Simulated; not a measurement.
Starting geometry of a relaxation: FH3O2Si2 (intended: SMILES F[SiH]1O[SiH2]O1), flat 2D drawing taken as the geometry.

```xyz
8

F      2.3975    -1.1882     0.0000
Si     1.1882     0.0212     0.0000
O     -0.0212    -1.1882     0.0000
Si    -1.2305     0.0212     0.0000
O     -0.0212     1.2305     0.0000
H      2.2281     1.0611     0.0000
H     -2.2705    -1.0188     0.0000
H     -2.2705     1.0612     0.0000
```
Charge 0, spin multiplicity 1.

Where does a relaxation with PBE0/def2-TZVP, restricted take it?

After 6 energy evaluations the energy has fallen by 10.7 kcal/mol and the intended bonds are there. The end point (Cs): saddle of order 2, 781i, 384i cm⁻¹. The lowest imaginary mode moves mainly H8, H7. The symmetry of the start probably held the run here.
Displaced along the imaginary mode, the structure relaxes by a further 93.6 kcal/mol and now the bonds are those of the previous point (now against before: sorted bond angles differing by up to 64°). The end point (Cs): minimum.

Final geometry:
```xyz
8

F      2.0643    -1.0531    -0.6824
Si     1.1553     0.0227     0.0311
O     -0.0187    -0.6455     0.9932
Si    -1.1995     0.0073    -0.0049
O      0.0026     0.6731    -0.9684
H      2.0549     0.9796     0.6844
H     -2.0233    -1.0071    -0.6957
H     -2.0357     1.0230     0.6687
```

Bonds are judged by distance (1.2 times the sum of covalent radii, 1.32 for bridging hydrogen, 1.5 where pieces are held stiffly; atoms across a flat four-ring of two O, N, S or halogen bridges, and doubly bridged s-block atoms, are not joined).
